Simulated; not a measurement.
`C[SiH2]OB[SiH3]` → `OB[SiH3]` + `C[SiH]`  (silylene formation by 1,1-elimination)

Gas-phase electronic energies from the program, PBE0-D4/def2-TZVP geometries. CCSD(T)/CBS adds triple-zeta CCSD(T) − MP2 to the extrapolated MP2 energy (def2 sets, frozen cores). This one scheme is used for every species. DFT in def2-TZVPP. One conformer a species, not always the lowest.

`C[SiH2]OB[SiH3]`:

```xyz
14

C    -0.637   -1.931    1.416
Si   -1.062   -1.397   -0.311
O    -0.310    0.029   -0.739
B     0.525    0.875   -0.110
Si    1.209    2.542   -1.048
H    -0.947   -1.187    2.153
H     0.435   -2.101    1.531
H    -1.155   -2.868    1.641
H    -2.519   -1.157   -0.455
H    -0.628   -2.409   -1.306
H     0.867    0.632    1.025
H     0.698    2.703   -2.437
H     0.826    3.753   -0.265
H     2.700    2.517   -1.097
```

`OB[SiH3]`:

```xyz
8

O     1.553   -0.890   -0.396
B     0.749    0.194   -0.378
Si   -1.096    0.052    0.451
H     2.408   -0.729   -0.808
H     1.145    1.229   -0.855
H    -2.129    0.408   -0.564
H    -1.222    1.038    1.563
H    -1.408   -1.302    0.985
```

`C[SiH]`:

Z-matrix (Å, degrees):
```
C
Si 1 1.892
H 1 1.098 2 109.5
H 1 1.098 2 109.7 3 -115.3
H 1 1.091 2 113.8 3 122.2
H 2 1.531 1 94.2 3 58.0
```

CCSD(T)/CBS gives +324.3 kJ/mol.

(1) Another level gave +323.3 kJ/mol. Which?
A. BLYP-D4/def2-TZVPP
B. BLYP/def2-TZVPP
C. HF/def2-TZVPP
D. ωB97X-V/def2-TZVPP

(2) What do rigid-rotor, harmonic-oscillator terms from PBE0-D4/def2-TZVP frequencies (298.15 K, 1 bar) make of the CCSD(T)/CBS value? (An estimate is asked.)

Largest T1 diagnostic among the species: 0.014.

## Answers

(1) C. HF/def2-TZVPP 323.3, BLYP-D4 306.3, ωB97X-V 332.5, BLYP 287.9 kJ/mol.

(2) Computed: ΔZPE = -6.0 kJ/mol, ΔH = +320.7 kJ/mol, ΔS = 161 J/(mol·K), ΔG = +272.8 kJ/mol. Modes under 50 cm⁻¹ make the entropy rough.

From BLYP to BHLYP (50 % exact exchange), in def2-TZVPP and without D4, ΔE moves by +38.3 kJ/mol. The D4 term adds +14.4 kJ/mol with B3LYP and +8.2 kJ/mol with PBE0; it sums over pairs of atoms, weighted by their polarisabilities, and B3LYP, whose exchange is more repulsive, gets the larger term. Leaving LDA and LC-ωPBE aside and taking each functional with its dispersion term where it has one, the values, not all of them listed here, spread over 37.4 kJ/mol, from revPBE-D4 to r2SCAN0-D4. LDA lies +34.6 kJ/mol from PBE without D4.

B3LYP here is the variant with VWN-RPA as its local correlation; programs differ in this.

CCSD(T)/CBS has its own doubt, a few kJ/mol and more with outer-core shells, so smaller differences from it don't rank the levels.

Wall times of runs on species here (6 to 14 atoms): revPBE-D4/def2-TZVPP single point (3 runs), 0.9 to 2.1 s each; PBE-D4/def2-TZVPP single point (3 runs), 1.1 to 2.6 s each; LC-wPBE/def2-TZVPP single point (2 runs), 1.9 to 2.8 s each; r2SCAN0-D4/def2-TZVPP single point (3 runs), 2 to 4.9 s each; PBE0-D4/def2-TZVP relaxation (3 runs), 9 to 52 s each; PBE0-D4/def2-TZVP vibrational analysis (3 runs), 24 s to 2.9 min each. They ran on 2 to 4 threads of Arm Neoverse V1 or Arm Neoverse V2 (where recorded). Some hosts were shared with other jobs. The program was a development build.
